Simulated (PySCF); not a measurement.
Computed with ωB97X-D3(BJ)/def2-TZVP // PBE0-D3(BJ)/def2-SVP (PySCF). Isolated molecules, 0 K electronic values unless said otherwise. One relaxed conformer stands for a flexible species; it need not be the lowest. Excitations are Tamm–Dancoff values on a coarser integration grid. The basis has no diffuse functions, so Rydberg states are missing or too high.

Reference species (SMILES): `[In]([N](C)C)([N](C)C)[SH]` (neutral, multiplicity 1).

```yaml
S1 oscillator strength: 0.003
T1 excitation (TDA): 3.88 eV
S1 excitation (TDA): 4.26 eV
HOMO: -8.21 eV
```

Changed species: `[SH][In]([SH])[SH]` (3 of 3 N(CH3)2 replaced by SH; the reference has 1 of 3 N(CH3)2 replaced by SH).

Task: Predict the effect on the S1 oscillator strength, T1 excitation (TDA), S1 excitation (TDA) and HOMO.

Result: the S1 oscillator strength stays essentially unchanged; the T1 excitation (TDA) increases by 0.81 eV, to 4.69 eV; the S1 excitation (TDA) goes up by 0.76 eV, to 5.02 eV; the HOMO falls by 1.81 eV, to -10.02 eV.
